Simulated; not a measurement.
Reactions of BFH$_{4}$SSi, SMILES `B[SiH](F)S`.

Gas-phase electronic energies from the program, PBE0-D4/def2-TZVP geometries. CCSD(T)/CBS adds triple-zeta CCSD(T) − MP2 to the extrapolated MP2 energy (def2 sets, frozen cores). This one scheme is used for every species. Functionals use def2-TZVPP. def2 core potentials past Kr. For I outer-core shells are correlated without core-valence functions, which leaves a few kJ/mol of doubt a bond. One conformer a species, not always the lowest. Close contacts that the SMILES don't draw, and that count in the energies: S···B 2.08 Å in `B[SiH](F)S`; S···Al 2.53 Å in `F[SiH]([AlH2])S`; I···B 2.62 Å in `B[SiH](F)I`.

| reaction | ωB97M-V (eV) | ωB97X-V (eV) | PBE0-D4 (eV) |
| --- | --- | --- | --- |
| `B[SiH](F)S` + `O[CH]([AlH2])[SiH3]` → `F[SiH]([AlH2])S` + `BC(O)[SiH3]` | -0.44 | -0.45 | -0.45 |
| `B[SiH](F)S` + `C[Si](C)(F)I` → `B[SiH](F)I` + `C[Si](C)(F)S` | 0.10 | 0.09 | 0.13 |
| `B[SiH](F)S` + `C[SiH2]NCO` → `O[SiH](F)S` + `BCN[SiH2]C` | -1.93 | -1.91 | -1.69 |
| `B[SiH](F)S` + `CC=N` → `B[SiH](F)CC=N` + H₂S | 0.78 | 0.70 | 0.92 |
| `B[SiH](F)S` + H₂O → `O[SiH](F)S` + BH₃ | -1.27 | -1.31 | -1.00 |

(1) Give the CCSD(T)/CBS values in the same order. (Estimate.)

Largest T1 diagnostic: 0.013, for `BC(O)[SiH3]`.

Results:

(1) Computed: -0.45, 0.04, -1.98, 0.71, -1.29 eV.

Wall times of runs on species here (3 to 15 atoms): PBE0-D4/def2-TZVPP single point (15 runs), 0.2 to 5.5 s each; PBE0-D4/def2-TZVP vibrational analysis (11 runs), 0.8 s to 3.1 min each. They ran on 2 to 4 threads of various AMD EPYC, Arm Neoverse and Intel Xeon processors (where recorded). Some hosts were shared, and the program was a development build.
